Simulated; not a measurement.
Reactions of CH$_{6}$BClSi (`B[SiH](C)Cl`).

Gas-phase electronic energies from the program, PBE0-D4/def2-TZVP geometries. CCSD(T)/CBS is the MP2 limit (def2-TZVPP, def2-QZVPP) plus CCSD(T) − MP2 in def2-TZVPP, frozen cores. This one scheme is used for every species, atoms too. DFT in def2-TZVPP. Open shells (•) are unrestricted, without spin–orbit coupling. Spin–orbit coupling would lower the free atoms: a little for B, C, Cl, Si. def2 core potentials past Kr. Bonds to Ge, Te are less sure, by a few kJ/mol each and by 10 to 20 or more in all where they break to atoms, as the def2 sets lack core-valence functions. Scalar relativity is left out up to krypton. Each species was taken in one conformer, which may not be the lowest.

```
                                                                     reaction  CCSD(T)/CBS(def2) (kJ/mol)
                                 `B[SiH](C)Cl` + `C=N` → `B[SiH](C)N=C` + HCl                           ?
                `B[SiH](C)Cl` + `C[Te][GeH3]` → `B[Te]C` + `C[SiH](Cl)[GeH3]`                         -63
                        `B[SiH](C)Cl` + `O[SiH3]` → `B[SiH](Cl)O[SiH3]` + CH₄                        -122
                              `B[SiH](C)Cl` + SiH₄ → `B[SiH]([SiH3])Cl` + CH₄                          -8
                               `B[SiH](C)Cl` + `N#CO` → `BOC#N` + `C[SiH2]Cl`                           ?
                            `B[SiH](C)Cl` + `C#COC` → `CO[SiH](C)Cl` + `BC#C`                        -275
                                   `B[SiH](C)Cl` → B• + C• + Cl• + 6 H• + Si•                        3382
                       `B[SiH](C)Cl` + `B[SiH2]O` → `BO[SiH2]B` + `C[SiH2]Cl`                           ?
           `B[SiH](C)Cl` + `F[SiH2]O[SiH3]` → `B[SiH2]O[SiH2]F` + `C[SiH2]Cl`                           0
`B[SiH](C)Cl` + `C[SiH](O)O[SiH](O)O` → `B[SiH2]Cl` + `C[SiH](O)O[Si](C)(O)O`                           2
```

**Question.** Fill in the missing values. (Best estimate.)

**Answer.** The program gave: `B[SiH](C)Cl` + `C=N` → `B[SiH](C)N=C` + HCl: +63.7 kJ/mol; `B[SiH](C)Cl` + `N#CO` → `BOC#N` + `C[SiH2]Cl`: -151.9 kJ/mol; `B[SiH](C)Cl` + `B[SiH2]O` → `BO[SiH2]B` + `C[SiH2]Cl`: -167.2 kJ/mol.

Largest T1 diagnostic: 0.016, for `BOC#N`.

Wall-clock times of runs on species here (2 to 18 atoms): PBE0-D4/def2-TZVPP single point (25 runs), 0.2 to 4.7 s each on 2 to 4 threads, plus one NVIDIA H100 GPU for 2 of the runs; MP2/def2-QZVPP single point (19 runs), 4.2 s to 19 min each on 2 to 4 threads, plus one NVIDIA H100 GPU for 2 of the runs; PBE0-D4/def2-TZVP relaxation (25 runs), 0.65 s to 2.1 min each on 2 to 4 threads, plus one NVIDIA H100 GPU for 2 of the runs; PBE0-D4/def2-TZVP vibrational analysis (19 runs), 1.5 s to 3.1 min each on 2 to 4 threads. They ran on various AMD EPYC, Arm Neoverse and Intel Xeon processors (where recorded). Some hosts and some GPUs were shared, so the times are rough. The program was a development build.
